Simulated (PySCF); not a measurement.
Species: C4HF5N (doublet state).
Structure used (GFN2-xTB), in Å, numbered top down from 1:
```xyz
11
C4HF5N angstrom
N     -0.5544    2.8060   -0.3572
C     -0.3385    1.6756   -0.2342
C     -0.0825    0.3377   -0.0973
C     -1.1746   -0.6829    0.0146
F     -2.3887   -0.1317   -0.1342
F     -1.0494   -1.6412   -0.9306
C      1.3353   -0.1629   -0.0705
F      1.4540   -1.2336    0.7276
F      1.7613   -0.5330   -1.2841
F      2.1868    0.7597    0.3792
H     -1.1439   -1.1910    1.0006
```

The hyperfine couplings belong to this conformer and change with its torsions.

The species is `N#C[C](C(F)F)C(F)(F)F` [radical].

Method used: UKS B3LYP, pcH-1 on C F H N, non-relativistic, mean-field spin-orbit, GIAO in PySCF 2.14.0. Isolated species at its GFN2-xTB geometry (one conformer only). The geometry wasn't refined by DFT: couplings that depend on bond lengths, twists or pyramidal angles can differ widely from those at the functional's own minimum. The SCF solution wasn't tested for stability.

Q: Give the isotropic g value and a_iso(13C) at C3.

A: g_iso = 2.00281 and a = +76.22 MHz, or +2.719 mT (Mulliken spin population +0.81). 13C makes up about 1.07 % of the natural element, so this concerns labelled samples or satellites.

Q: Take this nucleus alone (I = 1/2, g_N = 1.4048) with S = 1/2. Where do its 2 lines fall at 9.744 GHz to first order, to second order and exactly?

A: First order: B = B0 − a·mI with B0 = 347.605 mT. Second order subtracts a²[I(I+1) − mI²]/(2B0). The exact fields come from the Breit–Rabi levels of H = g μB B Sz − g_N μN B Iz + a S·I.

```csv
mI,first order (mT),second order (mT),exact (mT),exact − first order
−1/2,348.965,348.959,348.959,-0.005
+1/2,346.246,346.240,346.240,-0.005
```

Q: Someone takes the midpoint and the distance of the outer exact lines at face value. What g and a result?

A: Their midpoint, 347.600 mT, gives an apparent g of 2.00284 (true 2.00281), and their distance over 2I an apparent |a| of 2.719 mT (true 2.719).

Q: What levels remain at zero field?

A: F = I ± 1/2 = 1 and 0, at a·I/2 = +19.1 MHz and −a(I+1)/2 = -57.2 MHz, that is |a|(I + 1/2) = 76.2 MHz apart; F = 0 lies lower.

Other couplings of abundant isotopes, left aside here: 1 × 1H 59 MHz, 2 × 19F 56 MHz, 3 × 19F 34 MHz, 1 × 14N 9 MHz.

Means are taken over nuclei equivalent by connectivity, which assumes that they swap fast. The three 19F nuclei of mean +33.6 MHz run from 7.6 to 80.4 MHz in the frozen geometry. The 19F value of +55.6 MHz is a mean of couplings from 4.6 to 106.7 MHz in this one geometry, not an average over conformers.

The PySCF run behind this (11 atoms in its input) took 69 s of wall time on one thread of Arm Neoverse V1, with a peak memory of 1 GiB. The host was shared, so the time is rough.
